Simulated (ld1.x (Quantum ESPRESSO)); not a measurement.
## Pseudopotential generation for Pt (Z = 78): ultrasoft, PBE, scalar-relativistic.

```json
{
 "Element": "platinum (Pt)",
 "Generator": "ld1.x (Quantum ESPRESSO) 7.5",
 "Type": "ultrasoft",
 "Functional": "PBE",
 "Relativity": "scalar-relativistic",
 "Frozen core": "[Kr] 4d10 4f14",
 "Valence charge": "18",
 "Reference configuration": "5s2 5p6 5d9 6s1 6p0",
 "Partial waves": "5s (bound): rcut 1.50, rcutus 1.70 bohr; 6s (bound): rcut 1.50, rcutus 1.70 bohr; 5p (bound): rcut 1.50, rcutus 1.90 bohr; 6p (bound, empty): rcut 1.50, rcutus 1.90 bohr; 5d (bound): rcut 1.55, rcutus 1.90 bohr; 5d channel at 4.3 Ry: rcut 1.55, rcutus 1.90 bohr",
 "Local potential": "all-electron potential smoothed inside 1.40 bohr (lloc = -1)",
 "Core correction": "none",
 "Augmentation charge": "built from norm-conserving waves at rcut, not smoothed further"
}
```

Does the generator finish with these settings?

No. ld1.x (Quantum ESPRESSO) 7.5 stopped with "run_pseudo: Errors in PS-KS equation": the pseudo-atom solver did not find the valence states with the expected number of nodes, which is the usual sign of a ghost state. Before that it printed "Warning: n=1, l=0 expected 0 nodes, found 1".

Timing: the calculation behind this lasted 0.85 s of wall time on one thread (processor not recorded).
